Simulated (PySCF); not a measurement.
Computed with B3LYP-D3(BJ)/def2-TZVP // BP86-D3(BJ)/def2-SVP run with PySCF. All species are isolated molecules in the gas phase. One relaxed conformer stands for a flexible species; it need not be the lowest. B3LYP has the VWN-RPA correlation part, as in Gaussian. 

Reference species: [Hf(Cl)4] (neutral, multiplicity 1).

```yaml
LUMO: -2.45 eV
coordination_number: 4
mean_distance_from_the_central_atom_to_its_bonded_neighbours: 2.338 Å
```

Changed species: [Hf(Cl)(OCH3)3] (3 of 4 Cl replaced by OCH3; the reference has 0 of 4 Cl replaced by OCH3).

Question: What does the change do to the LUMO, coordination number and mean distance from the central atom to its bonded neighbours?

Answer: the LUMO increases by 2.18 eV, to -0.27 eV; the coordination number is nearly the same; the mean distance from the central atom to its bonded neighbours decreases by 0.290 Å, to 2.048 Å.
